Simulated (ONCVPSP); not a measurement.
# Configuration tests for Np (ONCV)

Np, optimised norm-conserving Vanderbilt (ONCV), made with ONCVPSP 4.0.1 (PBE, scalar-relativistic). Core [Xe] 4f14 5d10, reference 5f4 6s2 6p6 6d1 7s1 (charge +1). Waves: 6s+7s: rc 2.35 bohr, ncon 4, nbas 8, qcut 5.3 1/bohr, 3 projectors, debl 2 Ha; 6p: rc 2.40 bohr, ncon 4, nbas 7, qcut 6 1/bohr, 2 projectors, debl 1.5 Ha; 6d: rc 3.70 bohr, ncon 5, nbas 9, qcut 4.1 1/bohr, 3 projectors, debl 3.7 Ha; 5f: rc 1.90 bohr, ncon 4, nbas 8, qcut 9.9 1/bohr, 2 projectors, debl 2.1 Ha. Local part: polynomial inside 1.65 bohr (lpopt 5, dvloc0 4 Ha). Core correction: polynomial model core, fcfact 0.15.

Energies are relative to the spin-unpolarised reference configuration 5f4 6s2 6p6 6d1 7s1; without spin polarisation the order of configurations can differ from experiment.

| valence configuration | charge | ΔE all-electron (eV) | error AE − PS (meV) |
| --- | --- | --- | --- |
| 5f4 6s2 6p6 6d1 7s2 | 0 | -6.817 | +2.1 |
| 5f4 6s2 6p6 6d1 7s0 | +2 | 12.254 | -9.6 |
| 5f4 6s2 6p6 6d0 7s0 | +3 | 30.602 | -15 |

(1) What are ΔE and the potential's error for 5f5 6s2 6p6 6d0 7s2?

Answers

(1) ΔE = -7.798 eV all-electron; the error (AE − PS) is -54 meV.

Cost: the ONCVPSP run behind this took 11 s of wall time on one thread (processor not recorded).
